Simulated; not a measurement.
Reactions of C₃H₉FSi (`CC([SiH3])CF`).

Calculated with an electronic-structure code (gas phase, PBE0-D4/def2-TZVP geometries, no zero-point term in ΔE). CBS: MP2 limit from def2 TZ/QZ plus the TZ coupled-cluster correction, frozen cores. This one scheme is used for every species. Functionals use def2-TZVPP. No spin–orbit coupling; open shells (•) take unrestricted orbitals. Elements past krypton have def2 core potentials. For Sn outer-core shells are correlated without core-valence functions, which leaves a few kJ/mol of doubt a bond. One conformer a species, not always the lowest.

```
                                                     reaction  ωB97X-V (kJ/mol)
                      `CC([SiH3])CF` + H₂ → `FCC[SiH3]` + CH₄               -72
`CC([SiH3])CF` + `BC[SiH2]Cl` → `BC([SiH3])[SiH2]Cl` + `CCCF`               -29
                           `CC([SiH3])CF` → `CCCF` + `[SiH2]`               232
   `CC([SiH3])CF` + `[OH][SnH3]` → `FC[O][SnH3]` + `CC[SiH3]`                 2
                      `CC([SiH3])CF` → `C[CH]CF`• + `[SiH3]`•               362
```

Question: Give the CCSD(T)/CBS values in the same order. (Best estimate.)

Answer: The calculation gave: -70, -32, 222, 9, 365 kJ/mol.

Largest T1 diagnostic: 0.015, for `[SiH3]`•.

Wall-clock times of runs on species here (2 to 14 atoms): PBE0-D4/def2-TZVPP single point (13 runs), 0.05 to 6 s each; CCSD(T)/def2-TZVPP single point (13 runs), 0.1 s to 9.1 min each. They ran on 2 to 4 threads of various AMD EPYC, Arm Neoverse and Intel Xeon processors (where recorded). Some hosts were shared with other jobs. The program was a development build.
